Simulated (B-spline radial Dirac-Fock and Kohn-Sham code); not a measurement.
# Ionisation cross sections of O⁺ by electron impact

System: oxygen as O⁺ in the configuration [He] 2s2 2p3.

These are calculated numbers from a radial finite-basis atomic code; the model is the relativistic binary-encounter-Bethe (RBEB) model with Dirac-Fock orbital kinetic energies; direct ionisation only. For shells bound by less than 100 eV the term U + B of the denominator is divided by n when n is 3 or more, and by 2 for n = 1, 2 in singly charged ions. Excitation-autoionisation and multiple ionisation are left out; it is a semi-empirical estimate, least reliable for totals near the maximum.

Orbital inputs (open shells are filled statistically over j, and the NIST value is set on the highest orbital of the configuration average):

```
subshell  N  B (eV)                                  source of B  U (eV)
      1s  2   582.3                                Dirac-Fock −ε   797.5
      2s  2   49.49                                Dirac-Fock −ε   93.03
   2p1/2  1   35.16  NIST ionisation energy + computed splitting   81.33
   2p3/2  2   35.12                       NIST ionisation energy   81.13
```

Task: What cross sections does the model give, and where is the maximum?

Result: On this grid the total peaks at 150 eV with 0.420 × 10⁻¹⁶ cm², about 4.3 times the lowest threshold.

```
T (eV)  total (b)  K shell (b)  L shell (b)
    40   4.29e+06            –     4.29e+06
    50   1.25e+07            –     1.25e+07
    70   2.72e+07            –     2.72e+07
   100   3.76e+07            –     3.76e+07
   150   4.20e+07            –     4.20e+07
   200   4.13e+07            –     4.13e+07
   300   3.70e+07            –     3.70e+07
   500   2.92e+07            –     2.92e+07
  1000   1.90e+07        37300     1.90e+07
  2000   1.15e+07        65900     1.15e+07
  3000   8.42e+06        68000     8.35e+06
  5000   5.60e+06        60700     5.54e+06
 10000   3.17e+06        44100     3.13e+06
 15000   2.27e+06        34600     2.23e+06
 20000   1.79e+06        28800     1.76e+06
 30000   1.29e+06        21900     1.27e+06
 50000     863000        15400       848000
100000     523000         9820       513000
200000     346000         6710       339000
300000     287000         5660       282000
 1e+06     221000         4540       216000
```
